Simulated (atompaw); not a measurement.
# Reading a pseudo-wave (protactinium (Pa))

Columns: radius, all-electron u(r) and pseudo u(r) of the 6d shell (level -21.91 eV) of protactinium in the configuration [Xe] 4f14 5d10 5f2 6s2 6p6 6d0 7s0 7p0; PBE, scalar-relativistic, PAW (atompaw) scheme, atompaw 4.2.0.5.

```
r (bohr)  all-electron  pseudo
   0.115       -0.1199  0.0005
   0.231        0.1852  0.0039
   0.346        0.1492  0.0127
   0.462       -0.0831  0.0294
   0.577       -0.2696  0.0551
   0.692       -0.3399  0.0907
   0.808       -0.3062  0.1365
   0.923       -0.2057  0.1908
   1.038       -0.0722  0.2523
   1.154        0.0718  0.3194
   1.269        0.2086  0.3880
   1.385        0.3327  0.4565
   1.500        0.4380  0.5209
   1.615        0.5244  0.5790
   1.731        0.5927  0.6291
   1.846        0.6431  0.6687
   1.962        0.6783  0.6977
   2.077        0.6995  0.7152
   2.192        0.7091  0.7221
   2.308        0.7090  0.7194
   2.423        0.7009  0.7086
   2.538        0.6865  0.6915
   2.654        0.6669  0.6696
   2.769        0.6437  0.6447
   2.885        0.6175  0.6177
   3.000        0.5896  0.5896
```

**Question.** How many radial nodes do the two functions have?

**Answer.** The all-electron 6d function has n − l − 1 = 3; the pseudo-wave has 0, since the states of the same l below it are removed with the core.

**Question.** Where does each function peak?

**Answer.** Outermost all-electron maximum near 2.19 bohr, pseudo maximum near 2.19 bohr (to the table’s step).

**Question.** Is the pseudo-wave norm-conserving?

**Answer.** No, it belongs to a PAW set: the norm inside the radius is not constrained, and the difference is carried by the augmentation charge.

The atompaw run behind this took 15 s of wall time on one thread (processor not recorded).
